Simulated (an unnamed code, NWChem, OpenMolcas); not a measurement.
## Abstraction of H: CH2BrCl + Si(CH2)F3 → CHBrCl + Si(CH3)F3

Species: CH2BrCl `ClCBr`, singlet; Si(CH2)F3, doublet; CHBrCl `Cl[CH]Br`, doublet; Si(CH3)F3 (methyltrifluorosilane), singlet. A radical takes H: the energy is the difference in strength between two C–H bonds in different surroundings.

Shapes, held fixed at every level: PBE0-D4/def2-TZVP. Programs: unnamed code, NWChem 7.3.0, OpenMolcas 26.06. A level may come from different programs for different species; with the same settings they agree closely. Electronic energies: no zero-point or thermal term.

| level | kind | ΔE (kJ/mol) | less CCSD(T)/def2-TZVPP |
| --- | --- | --- | --- |
| MP2/def2-SVP | perturbation theory | -27.0 | -1.6 |
| HF/def2-SVP | Hartree–Fock | -9.5 | +15.9 |
| HF/def2-TZVPP | Hartree–Fock | -6.3 | +19.1 |
| B3LYP/6-31G* (spherical functions) | global hybrid | -27.5 | -2.1 |
| B3LYP-D4/def2-TZVPP | global hybrid | -31.5 | -6.1 |
| wB97X-V/def2-TZVPP | range-separated hybrid | -31.7 | -6.3 |
| CCSD/def2-SVP | coupled cluster or CI | -26.7 | -1.3 |
| CCSD(T)/def2-TZVPP | coupled cluster or CI | -25.4 | 0.0 |

The highest level, CCSD(T)/def2-TZVPP, gives ΔE = -25.4 kJ/mol; the levels span -31.7 to -6.3. The column of differences is taken from that level and isn't an error. No measured value is set beside it here. Open shells run unrestricted. Relativity is left out for Br. Outer-core shells of Br are correlated, in sets that cover them unevenly.

Timing: PBE0-D4/def2-TZVP vibrational analysis in the unnamed code (3 runs, 4 to 8 atoms), 15 to 71 s each on 2 to 4 threads. Each time covers all that its run computed. Some hosts were shared with other jobs. The unnamed code was a development build.
